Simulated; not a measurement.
A set of 12 reactions (group exchange), with CCSD(T)/CBS values in kJ/mol:

```tsv
reaction	ΔE
`BC([SiH3])B[SiH3]` + `CBCl` → `CB(Cl)B[SiH3]` + `BC[SiH3]`	38.9
`CO[SiH](C)[SeH]` + `N[SiH2]C=O` → `N[SiH2]C(=O)[SeH]` + `CO[SiH2]C`	61.5
`C[SiH2]N[SiH3]` + `F[CH]1[O][GeH2]1` → `[CH3][Ge@H]1[O][C@@H]1F` + `[SiH3]N[SiH3]`	5.3
`NC(F)[TeH]` + `C[O][GeH3]` → `[GeH3][O]C[TeH]` + `NCF`	-25.7
`OCBBr` + `C=CF` → `OCBF` + `C=CBr`	-71.7
`C=C=C[SiH2][SiH3]` + `C=NC` → `C=NC[SiH3]` + `C=C=C[SiH3]`	10.9
`NC(F)[TeH]` + `COCF` → `COC(F)[TeH]` + `NCF`	-7.9
`[F][GeH2][AlH2]` + GeH₄ → `[F][GeH2][GeH3]` + `[AlH3]`	-3.2
`BC(C)B[SiH3]` + `N=CCl` → `[SiH3]BCl` + `BC(C)C=N`	-96.8
`BB(O)S` + `COCOC` → `COB(O)S` + `BCOC`	-185.4
`OCC#CF` + `CCl` → `FC#CCCCl` + H₂O	-66.7
`[SiH3]CC=S` + `C=C` → `C=CC=S` + `C[SiH3]`	-26.6
```

Computed with an electronic-structure code on PBE0-D4/def2-TZVP structures; ΔE is electronic, products minus reactants. CBS: MP2 limit from def2 TZ/QZ plus the TZ coupled-cluster correction, frozen cores. This one scheme is used for every species. Functionals use def2-TZVPP. B3LYP here is the variant with VWN-RPA as its local correlation; programs differ in this. def2 core potentials past Kr. For Br, Ge, Se, Te outer-core shells are correlated without core-valence functions, which leaves a few kJ/mol of doubt a bond. Scalar relativity is left out up to krypton. Each species was taken in one conformer, which may not be the lowest.

(1) Give the mean, mean absolute and largest difference (level minus CCSD(T)/CBS, kJ/mol) for: PBE0-D4, B3LYP-D4, ωB97X-V, ωB97M-V, B2PLYP, r2SCAN, PBE0, B3LYP, MP2/def2-TZVPP, SCS-MP2/def2-TZVPP, CCSD/def2-TZVPP, HF/def2-QZVPP, SCS-MP2/def2-QZVPP, MP2/CBS(def2). (Best estimate.)

The largest T1 diagnostic in the set is 0.016, for `C=CC=S` (customary mark 0.02).

CCSD(T)/CBS is a level of theory with its own doubt, and the functionals carry their triple-zeta basis error, so these figures describe this set and don't rank the functionals.

Results:

(1) The program gave:
```
             level  mean  mean absolute  largest
           PBE0-D4   3.4            5.3      9.2
          B3LYP-D4   0.3            4.7     12.6
           ωB97X-V   1.9            2.9     11.3
           ωB97M-V   1.4            3.2      8.6
            B2PLYP  -1.4            3.8     11.0
            r2SCAN   1.8            6.8    -16.1
              PBE0   2.9            6.1     11.5
             B3LYP  -0.7            6.1     18.7
    MP2/def2-TZVPP  -2.4            3.7      7.1
SCS-MP2/def2-TZVPP  -2.4            3.0     -7.0
   CCSD/def2-TZVPP  -0.7            1.9      5.8
     HF/def2-QZVPP  -2.9            8.2    -25.5
SCS-MP2/def2-QZVPP  -2.3            2.5     -6.7
     MP2/CBS(def2)  -2.1            3.5     -8.3
```

Wall times of runs on species here (3 to 15 atoms): PBE0-D4/def2-TZVPP single point (46 runs), 0.2 to 4.8 s each on 2 to 4 threads, plus one NVIDIA H100 GPU for one of the runs; B97M-V/def2-TZVPP single point (35 runs), 0.55 to 15 s each on 2 to 4 threads; CCSD(T)/def2-QZVPP single point (9 runs), 1.4 to 33 s each on 2 threads, plus one NVIDIA H100 GPU for 5 of the runs; wB97M-V/def2-TZVPP single point (46 runs), 0.55 to 18 s each on 2 to 4 threads, plus one NVIDIA H100 GPU for one of the runs; PBE0-D4/def2-TZVP relaxation (46 runs), 0.8 to 72 s each on 2 to 4 threads, plus one NVIDIA H100 GPU for 2 of the runs; PBE0-D4/def2-TZVP vibrational analysis (35 runs), 0.8 s to 3.3 min each on 2 to 4 threads. They ran on various AMD EPYC, Arm Neoverse and Intel Xeon processors (where recorded). Some hosts and some GPUs were shared with other jobs. The program was a development build.
